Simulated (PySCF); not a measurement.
Precursor series Ti CH3-H. All species are isolated molecules in the gas phase.

Calculation: B3LYP-D3(BJ)/def2-TZVP // PBE-D3(BJ)/def2-SVP (PySCF 2.14.0). B3LYP has the VWN-RPA correlation part, as in Gaussian. 

```csv
species,mean distance from the central atom to its bonded neighbours (Å),charge on the central atom (meta-Löwdin) (e),HOMO–LUMO gap (eV)
0 of 4 CH3 replaced by H ([Ti(CH3)4]),___,1.30,5.63
1 of 4 CH3 replaced by H,1.972,1.20,5.62
3 of 4 CH3 replaced by H ([Ti(CH3)(H)3]),___,___,5.41
4 of 4 CH3 replaced by H,1.702,1.02,5.39
```

Complete the blanks.


- 0 of 4 CH3 replaced by H ([Ti(CH3)4]), mean distance from the central atom to its bonded neighbours (Å): 2.070
- 3 of 4 CH3 replaced by H ([Ti(CH3)(H)3]), mean distance from the central atom to its bonded neighbours (Å): 1.789
- 3 of 4 CH3 replaced by H ([Ti(CH3)(H)3]), charge on the central atom (meta-Löwdin) (e): 1.06
